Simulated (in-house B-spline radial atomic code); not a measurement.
The livermorium ion Lv⁺: [Xe] 4f14 (5d3/2)4 (5d5/2)5 5f14 6s2 6p6 6d10 7s2 7p4 (with a hole in an inner shell)

Computed with an all-electron radial atomic-structure program (B-spline basis): Dirac-Hartree-Fock, average of the jj configuration, Fermi nucleus of rms radius 6.12259 fm.

Screening seen three ways: the hydrogenic charge with the same mean radius, Z_r = [3n² - l(l+1)]/(2<r>), the one with the same energy, Z_e = n√(-2ε), and Slater's rules. Values are occupation-weighted means over j. An effective charge above Z reflects the relativistic contraction of the inner shells.

```tsv
shell	electrons	ε (eV)	<r> (bohr)	Z_r	Z_e	Slater
1s	2	-212150	0.009152	163.90	124.87	115.70
2s	2	-44162	0.03748	160.10	113.94	111.85
2p	6	-34233	0.03812	131.18	100.32	111.85
3s	2	-12077	0.1	134.99	89.38	104.75
3p	6	-9374	0.1088	114.92	78.75	104.75
3d	10	-7131.4	0.1038	101.20	68.68	94.85
4s	2	-3598.2	0.2148	111.72	65.05	88.25
4p	6	-2700.6	0.2396	95.99	56.35	88.25
4d	10	-1880.2	0.2527	83.09	47.02	76.85
4f	14	-1254	0.2393	75.23	38.40	65.45
5s	2	-1014.8	0.4241	88.42	43.18	58.35
5p	6	-705.4	0.4853	75.22	36.00	58.35
5d	9	-409.36	0.5529	62.40	27.43	45.20
6s	2	-231.2	0.8446	63.93	24.73	27.20
5f	14	-162.85	0.6361	49.52	17.30	34.45
6p	6	-136.6	1.027	51.61	19.01	27.20
6d	10	-46.762	1.358	37.54	11.12	13.85
7s	2	-38.123	1.912	38.44	11.72	7.95
7p	4	-18.12	2.659	27.27	8.08	7.95
```

The least bound orbital is 7p3/2 at -14.86 eV, and it is also the most diffuse (<r> = 2.901 bohr). The part-filled 5d shell lies below the filled 7s shell in orbital energy.

The density falls to 0.001 bohr⁻³ at 4.558 bohr; Σ<r²> = 84.388 bohr² gives, by the non-relativistic formula and without the paramagnetism of open shells, a Langevin diamagnetic susceptibility of -66.83×10⁻⁶ cm³/mol.

Run time: the calculation behind this took 2.2 s on one thread (processor not recorded).
